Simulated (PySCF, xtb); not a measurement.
C2H2N3, SMILES C1=NC=N[N]1, multiplicity 2.

Harmonic wavenumbers (cm⁻¹) from GFN2-xTB (xtb) at its own minimum, in rising order: 536, 609, 615, 794, 822, 858, 1045, 1090, 1161, 1260, 1320, 1395, 1420, 3208, 3210.

Q: What does PBE0-D3(BJ)/def2-SVP in PySCF 2.14.0 give at its own minimum? (An estimate is asked for; the answer gives what the named calculation found.)

A: 253, 424, 528, 812, 848, 973, 1139, 1187, 1282, 1288, 1386, 1443, 1678, 3308, 3315. Paired by order, the mean absolute difference is 109 cm⁻¹ and the zero-point energies are 27.7 and 28.4 kcal/mol.
